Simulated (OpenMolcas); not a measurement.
An OpenMolcas run meant for Fr (ANO-RCC-VQZP, X2C; inactive shells 1s 2s 2p 3s 3p 3d 4s 4p 4d 4f 5s 5p 5d 6s 6p; intended active space 1 electron in 9 orbitals (6d 7s 7p)). One step of its input:

```
&CASPT2
Multistate=6 1 2 3 4 5 6
Frozen=20 19
IPEA=0.25
Imaginary=2.0
MaxIter=60
WThr=0.0 0.3 0.05
PrWF=0.5
NoMix
```

The run finished. Its levels beside those of a sound run (SS-CASPT2, IPEA 0.25 Eh, imaginary shift 0.1 Eh (closed shells correlated: 6s 6p)), in cm⁻¹ above each run's lowest level:

| Level | This run | Usual run |
| --- | --- | --- |
| 7s ²S_1/2 | 0.0 | 0.0 |
| 7p ²P°_1/2 | 11360 | 12224 |
| 7p ²P°_3/2 | 12219 | 13084 |
| 6d ²D_3/2 | 16518 | 16799 |
| 6d ²D_5/2 | 16937 | 17219 |

Task: Which setting is unsound, and how much does it matter here?

Result: The level shift is far above the usual 0.1 to 0.3 hartree and damps the second-order energy. Against the sound run the excited levels shown move by 570 cm-1 on average and by 860 cm-1 at most.

Term energies are means over components that CASPT2 splits; among the terms shown or strongly mixed into the levels shown the widest spread is 120 cm-1 (6d ²D, the sound run). ANO sets are built for ground and valence states and can reach diffuse excited orbitals poorly. With one active electron, CASPT2 adds the correlation within the correlated inactive shells and between them and that electron, and leaves the splitting within a term as the reference gives it. Levels of configurations outside the active space are missing.

° marks odd parity.

Run times: of two timed runs behind this, the shorter took 4.1 s of wall time and the longer 4.2 s, on one thread of AMD EPYC 9R45 (Zen 5). Launch command: `OMP_NUM_THREADS=1 MOLCAS_MEM=2252 MOLCAS_PROJECT=a pymolcas a.inp > a.log`. The hosts were shared, so the times are rough.
